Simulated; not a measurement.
Values are calculated unless marked as measured or tabulated.
At III, 83 electrons, occupied as [Hg] 6p3 (the NIST ground configuration). Level of theory: non-relativistic Kohn-Sham, LDA (Slater exchange, Perdew-Wang correlation), spin-unpolarised, spherical densities, point nucleus; relativity is left out, which matters for an element this heavy (a radial shooting solver on a logarithmic mesh with Libxc functionals).

Unscreened Slater integrals over Kohn-Sham orbitals (cm^-1).

integral    value
F0(6p,6p)   81998
F2(6p,6p)   45010
F0(6p,6s)   87282
G1(6p,6s)   59172
F0(6p,5d)  100800
F2(6p,5d)   31233
G1(6p,5d)  9473.9
G3(6p,5d)  8890.6
F0(6p,5p)  102720
F2(6p,5p)   26372
G0(6p,5p)  4516.1
G2(6p,5p)  6181.4
F0(6s,6s)   94152
F0(6s,5d)  113360
G2(6s,5d)   14880
F0(6s,5p)  116040
G1(6s,5p)  8013.4
F0(5d,5d)  179190
F2(5d,5d)   94647
F4(5d,5d)   63855
F0(5d,5p)  193060
F2(5d,5p)  101040
G1(5d,5p)  127210
G3(5d,5p)   79744
F0(5p,5p)  211250
F2(5p,5p)  114200

Derived for the open shells (J is the average intra-shell exchange parameter used in DFT+U). 6p: J = F2/5 = 9002 cm^-1.

The calculation behind this took 0.14 s (wall time) on one thread (processor not recorded).
